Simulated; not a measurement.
C2H9OPSi, SMILES `C[SiH](C)OP`. Charge 0, multiplicity 1. All single points use the PBE0-D4/def2-TZVP geometry. It is one conformer, not always the lowest.

```xyz
14

C     1.535   -0.996   -0.876
Si    0.019    0.025   -0.545
C    -1.462   -1.018   -0.118
O     0.404    1.021    0.730
P    -0.518    2.235    1.336
H     2.391   -0.358   -1.107
H     1.370   -1.664   -1.725
H     1.789   -1.606   -0.006
H    -0.303    0.877   -1.726
H    -1.261   -1.653    0.748
H    -2.327   -0.390    0.112
H    -1.733   -1.664   -0.958
H    -0.383    1.938    2.724
H     0.479    3.252    1.411
```

What is the dipole moment at ωB97M-V/def2-TZVPP? (An estimate is asked.)

The calculation gave: 0.87 D, with components (0.04, -0.87, -0.04) D in this frame, pointing from negative to positive charge.

And with PBE, r2SCAN, B3LYP? (Best estimate.)

Computed: PBE 1.01 D, r2SCAN 1.02 D, B3LYP 0.88 D.

Give the Mulliken charges with ωB97M-V, PBE, r2SCAN in def2-TZVPP. (An estimate is asked.)

Computed: 
```json
{"atom": "C1", "ωB97M-V": "-0.44", "PBE": "-0.37", "r2SCAN": "-0.30"}
{"atom": "Si2", "ωB97M-V": "0.51", "PBE": "0.47", "r2SCAN": "0.57"}
{"atom": "C3", "ωB97M-V": "-0.45", "PBE": "-0.38", "r2SCAN": "-0.32"}
{"atom": "O4", "ωB97M-V": "-0.42", "PBE": "-0.35", "r2SCAN": "-0.44"}
{"atom": "P5", "ωB97M-V": "0.07", "PBE": "0.08", "r2SCAN": "0.15"}
{"atom": "H6", "ωB97M-V": "0.12", "PBE": "0.11", "r2SCAN": "0.08"}
{"atom": "H7", "ωB97M-V": "0.11", "PBE": "0.10", "r2SCAN": "0.07"}
{"atom": "H8", "ωB97M-V": "0.12", "PBE": "0.10", "r2SCAN": "0.07"}
{"atom": "H9", "ωB97M-V": "-0.06", "PBE": "-0.11", "r2SCAN": "-0.12"}
{"atom": "H10", "ωB97M-V": "0.12", "PBE": "0.10", "r2SCAN": "0.08"}
{"atom": "H11", "ωB97M-V": "0.12", "PBE": "0.11", "r2SCAN": "0.08"}
{"atom": "H12", "ωB97M-V": "0.12", "PBE": "0.10", "r2SCAN": "0.07"}
{"atom": "H13", "ωB97M-V": "0.04", "PBE": "0.02", "r2SCAN": "0.00"}
{"atom": "H14", "ωB97M-V": "0.05", "PBE": "0.03", "r2SCAN": "0.00"}
```

B3LYP here is the variant with VWN-RPA as its local correlation; programs differ in this.

Wall times of runs on this molecule (14 atoms): PBE0-D4/def2-TZVPP single point, 15 s; wB97M-V/def2-TZVPP single point, 31 s; PBE0-D4/def2-TZVP relaxation, 64 s. They ran on 4 threads of AMD EPYC 9R14. The hosts were shared with other jobs. The program was a development build.
